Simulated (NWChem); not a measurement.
```csv
,SMILES,formula,geometry optimised at
A,[OH][Sn]([OH])([F])[NH2],SnNH4O2F,PBE-D3(BJ)/def2-SVP
B,[Cl][Sn]([NH2])([Cl])[Cl],SnNH2Cl3,PBE0/def2-SVP
C,[PH3]->[Au][SH],AuPH4S,PBE-D3(BJ)/def2-SVP
D,[Be]([I])[OH],BeHOI,PBE-D3(BJ)/def2-SVP
```

**Question.** Rank by dipole moment, lowest first, as NWChem gives it at B3LYP/def2-SVP; def2 core potentials past Kr. Flexible species stand in one conformer each, which need not be the lowest.

**Answer.** A (1.43 D), D (2.27 D), B (2.76 D), C (6.29 D)
